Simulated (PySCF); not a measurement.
BeCl2, triplet, at a GFN2-xTB geometry (such geometries of metal compounds can be far from the true shape) (a higher spin typed on purpose: for a closed-shell molecule this is an excited state).

The PySCF input:
```python
from pyscf import gto, scf, dft

mol = gto.M(
    atom='''
Be    0.858522   -0.707640    0.714230
Cl    0.828096    0.311750   -0.974438
Cl   -1.030102   -0.145246    0.806384
''',
    basis='6-31g*',
    charge=0,
    spin=2,
    verbose=3,
)

mf = dft.UKS(mol)
mf.xc = 'r2scan'
mf.kernel()
```

Problem. What Mulliken (on the basis functions themselves) charges in atom order does R2SCAN/6-31G* (PySCF) give?

Solution. Be1 0.15, Cl2 -0.08, Cl3 -0.08

Problem. Estimate the <S^2> that R2SCAN/6-31G* returns for this input.

Solution. 2.003

Problem. What total energy does R2SCAN/6-31G* give?

Solution. -935.0131 Eh

Problem. Predict the dipole moment from R2SCAN/6-31G*.

Solution. 0.42 D

These values belong to the state on which the SCF converged, which isn't shown to be the lowest.
